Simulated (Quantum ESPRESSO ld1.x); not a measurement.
The numbers below are computed, except where a source is named.
The protactinium ion Pa57+, configuration [Ar] 3d10 4s2 4p4. Level of theory: scalar-relativistic Kohn-Sham, LDA (Slater exchange, VWN5 correlation), spin-polarised, spherical densities, point nucleus; open shells are filled with parallel spins first (ld1.x of Quantum ESPRESSO 7.5).

Radial electron density D(r) = 4 pi r^2 rho(r):

r (bohr)  D(r) (e/bohr)  spin D(r)
0.00133           30.29   0.000271
0.001511          35.45   0.000576
0.001704          40.91    0.00103
0.001937          47.43    0.00177
0.002201          54.67    0.00293
0.002502          62.58    0.00470
0.00282           70.55    0.00719
0.003206          79.51     0.0111
0.003643          88.75     0.0170
0.004108          97.42     0.0251
0.004669          106.3     0.0375
0.005306          114.5     0.0556
0.006031          121.5     0.0817
0.0068            126.5      0.116
0.007728          129.9      0.167
0.008784          131.0      0.237
0.009904          129.9      0.324
0.01126           126.9      0.447
0.01279           122.5      0.604
0.01454           118.1      0.799
0.01639           115.3       1.01
0.01863           115.1       1.27
0.02118           119.1       1.52
0.02388           127.0       1.73
0.02714           139.4       1.88
0.03084           153.7       1.90
0.03505           166.6       1.74
0.03952           174.0       1.40
0.04492           174.2      0.898
0.05105           165.8      0.366
0.05756           152.6     0.0312
0.06542           138.0     0.0753
0.07436           129.4      0.685
0.08451           130.7       1.79
0.09529           140.0       2.93
0.1083            151.8       3.67
0.1231            155.7       3.40
0.1388            145.9       2.20
0.1577            121.4      0.626
0.1793            90.25    0.00342
0.2038            63.35       1.34
0.2297            47.66       4.21
0.2611            39.68       7.56
0.2968            34.51       9.32
0.3346            27.76       8.69
0.3803            18.35       6.22
0.4322            9.583       3.41
0.4912            3.835       1.42
0.5539            1.244      0.474
0.6295           0.2736      0.107
0.7154          0.04200     0.0170
0.8067         0.005042    0.00209
0.9168        0.0003406   0.000144

D(r) has 3 maxima, at r = 0.00871, 0.0421, 0.120 bohr, and minima at 0.0176, 0.0780 bohr, inside which lie 1.85, 10.83 electrons.

Run time: the run behind this took 0.71 s (wall time) on one thread (processor not recorded).
